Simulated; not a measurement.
Pu, 94 electrons, occupied as [Rn] 5f5 7s2 7p1 (not the ground configuration). All-electron calculation, Dirac Kohn-Sham, LDA (Slater exchange, Perdew-Wang correlation), spin-unpolarised, spherical densities, finite nucleus; open shells are shared between the two j in proportion to 2j + 1; Fermi nuclear charge, rms radius 5.8948 fm. Program: a radial shooting solver on a logarithmic mesh with Libxc functionals.

Radial electron density D(r) = 4 pi r^2 rho(r):

r (bohr)  D(r) (e/bohr)
0.001036          26.89
0.001226          33.21
0.001438          40.35
0.001702          49.10
0.002013          59.20
0.002381          70.60
0.002794          82.50
0.003305          95.75
0.00391           109.2
0.004625          122.1
0.005428          132.9
0.006421          141.6
0.007595          146.6
0.008985          147.3
0.01054           144.2
0.01247           138.2
0.01475           132.0
0.01745           129.0
0.02048           132.2
0.02423           143.0
0.02866           159.3
0.0339            175.2
0.03979           182.8
0.04707           178.2
0.05568           163.7
0.06586           150.3
0.07729           149.6
0.09143           163.1
0.1082            177.2
0.1279            172.5
0.1501            147.5
0.1776            119.1
0.2101            112.0
0.2485            124.1
0.2916            129.2
0.345             110.3
0.4081            77.20
0.4828            52.61
0.5665            43.88
0.6702            40.56
0.7928            34.19
0.9378            25.40
1.101             18.56
1.302             13.88
1.54              10.26
1.822             6.866
2.138             4.184
2.529             2.385
2.992             1.504
3.539             1.091
4.153            0.8188
4.912            0.5520
5.811            0.3242
6.874            0.1647
8.067           0.07513
9.543           0.02783
11.29          0.008331
13.35          0.001919
15.67         0.0003561

D(r) has 4 maxima, at r = 0.00850, 0.0408, 0.114, 0.280 bohr, and minima at 0.0176, 0.0719, 0.202 bohr, inside which lie 2.09, 10.88, 30.19 electrons.

The calculation behind this needed 0.2 s on one thread (processor not recorded).
